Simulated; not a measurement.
Basis-set series for C6H18ClN3Ti (`C[N](C)[Ti]([Cl])([N](C)C)[N](C)C`). Total charge 0; spin multiplicity 1. The structure was optimised at the PBE0-D4/def2-TZVP level. It is one conformer, not always the lowest.

```json
{"functional": "PBE0-D4", "basis": "def2-SVP", "functions": "265", "energy (Eh)": "-1712.18695", "HOMO (eV)": "-6.39", "LUMO (eV)": "-0.78"}
{"functional": "PBE0-D4", "basis": "def2-TZVPP", "functions": "637", "energy (Eh)": "-1712.89531", "HOMO (eV)": "-6.49", "LUMO (eV)": "-0.87"}
{"functional": "ωB97M-V", "basis": "def2-SVP", "functions": "265", "energy (Eh)": "-1712.68654", "HOMO (eV)": "-8.69", "LUMO (eV)": "1.35"}
{"functional": "ωB97M-V", "basis": "def2-TZVPP", "functions": "637", "energy (Eh)": "-1713.41615", "HOMO (eV)": "-8.79", "LUMO (eV)": "1.23"}
```

Task: Give the rows for def2-QZVPP. (Estimate.)

Result: Computed: 
```tsv
functional	basis	functions	energy (Eh)	HOMO (eV)	LUMO (eV)
PBE0-D4	def2-QZVPP	1216	-1712.94797	-6.52	-0.90
ωB97M-V	def2-QZVPP	1216	-1713.46660	-8.81	0.69
```

Positive LUMOs are unbound and depend on the basis. Scalar relativity is left out up to krypton.

Wall-clock times of runs on this molecule (29 atoms): PBE0-D4/def2-TZVPP single point, 3.5 s; PBE0-D4/def2-TZVP relaxation, 22 s. They ran on one NVIDIA H100 GPU, with 11 threads of AMD EPYC 7R13. The hosts were shared with other jobs. The program was a development build.
